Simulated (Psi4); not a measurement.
Psi4 was given this input:
```
memory 2 GB

molecule {
1 1
  C    -0.00223143    1.21625181   -0.23715729
  O     0.06253569   -0.00293426    0.54553241
  C     0.01855330   -1.21299750   -0.25260614
  H     0.03713273    2.06033938    0.44988519
  H     0.87422661    1.24376925   -0.88384307
  H    -0.90875310    1.26332016   -0.84164350
  H     0.07242889   -2.06495723    0.42365030
  H    -0.88709609   -1.26787824   -0.85774070
  H     0.89528349   -1.21728810   -0.89949420
  H    -0.68143921   -0.01335695    1.18350721
}

set basis 6-31g*
set puream true

energy('ccsd(t)')
print_variables()
```

**Question.** Give the coupled-cluster correlation energy (without the perturbative part) at the level Psi4 with CCSD(T)/6-31G*.

**Answer.** -0.4741 Eh

**Question.** What is the computed MP2 correlation energy (CCSD(T)/6-31G*)?

**Answer.** -0.4366 Eh

**Question.** What is the computed nuclear repulsion energy (CCSD(T)/6-31G*)?

**Answer.** 91.1915 Eh

**Question.** What is the computed number of basis functions (CCSD(T)/6-31G*)?

**Answer.** 56

**Question.** Give the total energy at the level CCSD(T)/6-31G*.

**Answer.** -154.8593 Eh
